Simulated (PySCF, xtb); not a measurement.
B(Cl)(OH)2(NH3) (BClH₅NO₂), SMILES N.OB(O)Cl (of its parts, which are bonded in the computed structure), neutral, multiplicity 1. Atoms are numbered in the order given.

```xyz
10

B     -0.1389    -0.3972     0.0393
Cl    -0.0587     1.5030     0.2416
O      0.1117    -1.0432     1.2650
H      0.3079    -0.3985     1.9492
O     -1.2117    -0.8757    -0.7276
H     -1.9704    -1.0311    -0.1588
N      1.1376    -0.6611    -0.9741
H      1.3008    -1.6669    -1.0475
H      1.9786    -0.1990    -0.6294
H      0.9128    -0.2912    -1.8985
```
Charge 0, spin multiplicity 1.

Geometry: PBE0-D3(BJ)/def2-SVP. Other conformers were not sampled.

The numbers are results of PySCF 2.14.0 with IEF-PCM-ωB97X/def2-SVP, not measurements.

The values are the electrostatic part of the solvation free energy, E(continuum) − E(gas) at the gas-phase geometry, in a cavity of scaled van der Waals radii (PySCF's table); cavitation and dispersion terms are not included. In vacuum the orbital gap is 12.83 eV. The dipole moment in vacuum is 4.36 D.

### Question
Estimate the values in water (ε = 78.36), N,N-dimethylformamide (ε = 37.22), acetonitrile (ε = 35.69). (Estimate from the structure and the level; the computed values follow.)

### Answer

| solvent | ε | ΔG(elec) (kcal/mol) | dipole (D) | gap (eV) |
|---|---|---|---|---|
| water | 78.36 | -16.6 | 5.14 | 14.20 |
| N,N-dimethylformamide | 37.22 | -16.3 | 5.13 | 14.17 |
| acetonitrile | 35.69 | -16.2 | 5.13 | 14.17 |

For comparison, GFN2-xTB/ALPB(water) (xtb, at the GFN2-xTB geometry, all terms of that model) gives -18.3 kcal/mol.
